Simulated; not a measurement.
Harmonic frequencies (cm⁻¹) at PBE0-D4/def2-TZVP from the program: 30, 66, 188, 264, 274, 373, 451, 506, 564, 598, 655, 745, 834, 946, 967, 1232, 1289, 1461, 1805, 1806, 2201, 2209, 3074, 3136.

Each molecule was computed in one conformer, which needn't be the lowest.

Which molecule is it?
A. `C[SiH2]P`
B. `COC1OC1=O`
C. `[CH3][In]([F])[SiH3]`
D. `FC[SiH2][InH2]`

D.

Wall times of runs on species here: PBE0-D4/def2-TZVP vibrational analysis (4 runs), 48 s to 2.3 min each. They ran on 2 to 4 threads of various AMD EPYC and Arm Neoverse processors (where recorded). Some shared hosts; development build.
